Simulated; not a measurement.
C2H8BCl2NO, singlet, geometry from GFN2-xTB, with bond 3-1 at 2.4 times its length; CASSCF(4,5)/STO-3G run with an electronic-structure code.

Here is a job for the program.
Input:
```yaml
crystal:
  periodic: [false, false, false]
  atoms:
    - {symbol: B, position_ang: [0.18672752, 0.48773510, -0.22913429]}
    - {symbol: Cl, position_ang: [1.22338018, -0.36457173, -1.53718149]}
    - {symbol: Cl, position_ang: [2.19790705, 0.22446871, 3.73355760]}
    - {symbol: O, position_ang: [-0.26118798, 1.74734773, -0.59430433]}
    - {symbol: H, position_ang: [0.41233191, 2.41554831, -0.70832652]}
    - {symbol: C, position_ang: [-2.13390151, 0.16449569, 0.81413327]}
    - {symbol: N, position_ang: [-1.16412219, -0.43519265, -0.11073193]}
    - {symbol: C, position_ang: [-0.90123257, -1.83669702, 0.23357144]}
    - {symbol: H, position_ang: [-3.06285268, -0.40450476, 0.81783493]}
    - {symbol: H, position_ang: [-1.69867579, 0.17051060, 1.81162956]}
    - {symbol: H, position_ang: [-2.32364554, 1.19091139, 0.51088201]}
    - {symbol: H, position_ang: [-1.55309227, -0.40006112, -1.05365454]}
    - {symbol: H, position_ang: [-1.82855439, -2.40839679, 0.23785001]}
    - {symbol: H, position_ang: [-0.44109160, -1.87035931, 1.21946338]}
    - {symbol: H, position_ang: [-0.20657913, -2.26052311, -0.48837690]}
basis:
  gaussian:
    orbitals: STO-3G
hamiltonian:
  xc: hf
magnetization: {spin_polarized: false}
correlation: {active_space: {window: {electrons: 4, orbitals: 5}}}
```

What the program printed (banner, timings and long lists left out):

```
Functional definition: HF
660 factors; integrals over basis functions are off by at most 6.3e-5 eV
mean field evaluation 1: about -31030.0738 eV, gradient 3.3e1 eV
mean field evaluation 2: about -31030.3741 eV, gradient 3.3e1 eV
mean field evaluation 4: about -31034.8194 eV, gradient 2.6e0 eV
mean field evaluation 8: about -31034.8573 eV, gradient 2.6e-3 eV
mean field evaluation 16: about -31034.8494 eV, gradient 6.0e-1 eV
mean field evaluation 32: about -31034.7858 eV, gradient 9.6e-1 eV
mean field -31034.85729682 eV, -1140.5099694763 hartree, gradient 4.9e-6 eV, S^2 0.000000; 4 other end points of the search recorded, 0 dependent functions left out
reference -31034.85729682 eV, -1140.5099694763 hartree; 37, 37 occupied and 14, 14 virtual orbitals, 660 factors
state -31037.31257763 eV, -1140.6001993820 hartree
2 active orbitals were swapped for others, from the solution at -31037.12083380 eV, -1140.5931529261 hartree to that at -31037.31257763 eV, -1140.6001993820 hartree; typed "places" are swapped only where nearly empty or full, and so, without "given_window_search", are "orbital_numbers", "shells" and a window whose orbitals a file names under [Active]
Total energy: -31037.31257763 eV, -1140.6001993820 hartree
```
